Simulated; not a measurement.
Species: Ta II. Configuration: [Kr] 4d10 4f14 5s2 5p5 5d3 6s1 6p1 (not the ground configuration).

All-electron calculation, Dirac Kohn-Sham, PBE, spin-unpolarised, spherical densities, point nucleus; open shells fill j = l - 1/2 first. Program: a radial shooting solver on a logarithmic mesh with Libxc functionals.

Energy parts (hartree):
total: -15624.2020
kinetic: 17543.8543
electron-nucleus: -38939.4358
Hartree: 6088.2257
exchange-correlation: -316.8461

Orbitals (lengths in bohr, moments of r in powers of bohr; r(90%) holds 90 % of the orbital's charge):
orbital  occ.  eigenvalue (hartree)  r(90%)   <1/r>      <r>      <r^2>
1s1/2       2             -2472.992  0.0340   85.48  0.01866  0.0004785
2s1/2       2             -425.0085   0.122   20.76  0.07833   0.007315
2p1/2       2             -406.1554   0.108   20.71  0.06487   0.005233
2p3/2       4             -359.4706   0.118   17.50  0.07271   0.006436
3s1/2       2             -97.73520   0.300   7.615   0.2043    0.04785
3p1/2       2             -89.36671   0.292   7.529   0.1942    0.04397
3p3/2       4             -79.31597   0.312   6.699   0.2088    0.05060
3d3/2       4             -65.20729   0.285   6.591   0.1829    0.03932
3d5/2       6             -63.01838   0.291   6.394   0.1874    0.04114
4s1/2       2             -20.32105   0.659   3.195   0.4587     0.2378
4p1/2       2             -16.87266   0.676   3.084   0.4645     0.2458
4p3/2       4             -14.55934   0.724   2.795   0.4976     0.2818
4d3/2       4              -8.89849   0.775   2.578   0.5165     0.3095
4d5/2       6              -8.47358   0.792   2.508   0.5279     0.3232
4f5/2       6              -1.43825    1.05   2.024   0.6301     0.5024
4f7/2       8              -1.36509    1.07   1.994   0.6405     0.5202
5s1/2       2              -3.14983    1.57   1.230    1.094      1.345
5p1/2       2              -2.14127    1.76   1.102    1.206      1.647
5p3/2       3              -1.80955    1.91   1.003    1.306      1.934
5d3/2       3              -0.53069    2.95  0.6855    1.898      4.250
5d5/2       0              -0.50234    3.05  0.6631    1.959      4.530
6s1/2       1              -0.49649    4.23  0.4356    2.918      9.573
6p1/2       1              -0.31159    5.25  0.3523    3.576      14.47
6p3/2       0              -0.27949    5.65  0.3255    3.855      16.79

The highest occupied level is 6p1/2 at -8.479 eV. The configuration is held as typed, so some empty levels lie below it. The density falls to 0.001 e/bohr^3 at r = 4.68 bohr. Summed over all electrons, <r^2> = 61.87 bohr^2, which gives a Langevin (diamagnetic) susceptibility term of -49 x 10^-6 cm^3/mol.

Time and hardware: the run behind this took 0.23 s of wall time on one thread (processor not recorded).
